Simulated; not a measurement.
Question: Coherent X-ray form factor from a spherical all-electron density. All-electron calculation, scalar-relativistic Kohn-Sham, r2SCAN, spin-polarised, spherical densities, finite nucleus; meta-GGA in the generalised Kohn-Sham scheme; Fermi nuclear charge, rms radius of each element as measured or else 0.836 A^(1/3) + 0.57 fm. Program: a radial shooting solver on a logarithmic mesh with Libxc functionals.

sin(theta)/lambda (1/angstrom)  f0 (electrons)
0.05                                    99.845
0.1                                     96.772
0.15                                    92.545
0.2                                     87.769
0.25                                    82.824
0.3                                     77.969
0.4                                     69.143
0.5                                     61.815
0.6                                     55.820
0.8                                     46.670
1                                       40.018
1.25                                    33.774
1.5                                     28.771
2                                       20.995

The species is in the configuration that NIST lists as its ground one. Which atom or ion scatters so?

Answer: The nobelium ion No+, [Rn] 5f14 7s1. Extrapolating in s^2 from the first two rows gives f0(0) = 100.9, near the electron count 101; among species with that count, the fall with angle is slower the higher Z, and the table is that of Z = 102; from so few rows the species is fixed only to a neighbour or two.

The run behind this took 0.33 s on one thread (processor not recorded).
